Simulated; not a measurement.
Reactions of `CCO[Si](C)(F)Cl`.

Calculated with an electronic-structure code (gas phase, PBE0-D4/def2-TZVP geometries, no zero-point term in ΔE). CCSD(T)/CBS is the MP2 limit (def2-TZVPP, def2-QZVPP) plus CCSD(T) − MP2 in def2-TZVPP, frozen cores. This one scheme is used for every species. Functionals use def2-TZVPP. For Ge outer-core shells are correlated without core-valence functions, which leaves a few kJ/mol of doubt a bond. Scalar relativity is left out up to krypton. One conformer a species, not always the lowest.

```csv
reaction,PBE0-D4 (eV),B2PLYP (eV),CCSD(T)/CBS(def2) (eV)
`CCO[Si](C)(F)Cl` + H₂ → `C[SiH](F)Cl` + `CCO`,1.02,1.04,1.10
`CCO[Si](C)(F)Cl` + `FC1=NCO1` → `CCO[Si](C)(F)F` + `ClC1=NCO1`,-0.38,-0.51,-0.51
`CCO[Si](C)(F)Cl` + `[NH2][GeH3]` → `CC[NH][GeH3]` + `C[Si](O)(F)Cl`,-0.09,-0.08,-0.10
`CCO[Si](C)(F)Cl` + H₂O → `C[Si](O)(F)Cl` + `CCO`,0.04,0.01,0.08
`CCO[Si](C)(F)Cl` + `[OH][AlH2]` → `C[Si](F)(Cl)[O][AlH2]` + `CCO`,-0.20,-0.21,-0.21
`CCO[Si](C)(F)Cl` + CH₃SH → `CCSC` + `C[Si](O)(F)Cl`,-0.41,-0.38,-0.43
```

Largest T1 diagnostic: 0.014, for `FC1=NCO1`.

Wall-clock times of runs on species here: PBE0-D4/def2-TZVP vibrational analysis (12 runs), 0.15 s to 2.1 min each. They ran on 2 to 4 threads of various AMD EPYC, Arm Neoverse and Intel Xeon processors (where recorded), plus one NVIDIA H100 GPU for one of the runs. Some shared hosts and GPUs; development build.
